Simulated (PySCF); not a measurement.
What does the PBE0-D3(BJ)/def2-SVP structure of `[F][Ga]1[CH]=CC[CH2]1` look like in three dimensions?

Z-matrix in Å and degrees, rows numbered from 1:
```
F 
Ga  1  1.7551
C   2  1.9327  1  132.13
C   3  1.3471  2  104.16  1   179.40
C   4  1.5173  3  123.40  2    -0.12
C   5  1.5373  4  114.57  3     2.30
H   3  1.0916  2  134.66  1    -0.09
H   4  1.0998  3  121.36  2  -179.75
H   5  1.1050  4  107.38  3  -121.23
H   5  1.1047  4  107.83  3   126.78
H   6  1.0991  2  113.58  1   -57.14
H   6  1.1009  2  110.38  1    62.72
```

Ga2 (gallium bonded to 2 C and F) is planar (angles 132.1°, 131.3° and 96.5°, sum 360.0°, 0.01 Å off the plane of its three neighbours). The C–C distances run from 1.347 Å (C3=C4, drawn double) to 1.537 Å (C5–C6, drawn single), a spread of 0.190 Å. The 5-membered ring Ga2–C3–C4–C5–C6 has internal angles of 96.5° to 123.4°; it is almost planar, 0.01 Å rms from its mean plane, widest ring torsion 3°. The 2 C–Ga bonds span 1.933 Å (Ga2–C3, drawn single) to 1.968 Å (Ga2–C6, drawn single), a spread of 0.035 Å.

Theory: PySCF 2.14.0, PBE0-D3(BJ)/def2-SVP geometry optimisation, gas phase.

Point group: near Cs, missed by 0.15 Å at most; the miss may be what the optimiser left on a soft mode. Whether it is a minimum is left open (no frequencies).

Time and hardware: the PBE0-D3(BJ)/def2-SVP geometry optimisation behind this (12 atoms in its input) took 60 s (wall time) on one thread of Arm Neoverse V1, with a peak memory of 0.51 GiB. The host was shared with other jobs.
